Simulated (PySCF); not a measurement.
Metal–ligand bonds in Zn(OH)1–Y. All species are isolated molecules in the gas phase. One relaxed conformer stands for each flexible species; it need not be the lowest. Multiplicities are imposed; where one is given, others were not computed. Strings in code marks are SMILES.

The charge on the central atom (meta-Löwdin) from two functionals at the same geometries (PBE-D3(BJ)/def2-SVP), both in PySCF: PBE-D3(BJ)/def2-TZVP and TPSSh-D3(BJ)/def2-TZVP. 

```json
[
 {"species": "ligand removed as a radical ([Zn(OH)])", "PBE-D3(BJ)/def2-TZVP (e)": "0.64", "TPSSh-D3(BJ)/def2-TZVP (e)": "0.68"},
 {"species": "Y = Cl ([Zn(OH)(Cl)])", "PBE-D3(BJ)/def2-TZVP (e)": "1.21", "TPSSh-D3(BJ)/def2-TZVP (e)": "1.26"},
 {"species": "Y = F ([Zn(OH)(F)])", "PBE-D3(BJ)/def2-TZVP (e)": "1.29", "TPSSh-D3(BJ)/def2-TZVP (e)": "1.34"},
 {"species": "Y = Br ([Zn(OH)(Br)])", "PBE-D3(BJ)/def2-TZVP (e)": "1.18", "TPSSh-D3(BJ)/def2-TZVP (e)": "1.23"},
 {"species": "Y = OH ([Zn(OH)2])", "PBE-D3(BJ)/def2-TZVP (e)": "1.23", "TPSSh-D3(BJ)/def2-TZVP (e)": "1.28"},
 {"species": "Y = NH2", "PBE-D3(BJ)/def2-TZVP (e)": "1.14", "TPSSh-D3(BJ)/def2-TZVP (e)": "1.19"}
]
```

Over these rows, drawn at random from the members with no instability flagged (it was tested for open shells, ions and some series alone), PBE minus TPSSh-D3(BJ): mean -0.05 e, from -0.05 e to -0.03 e.
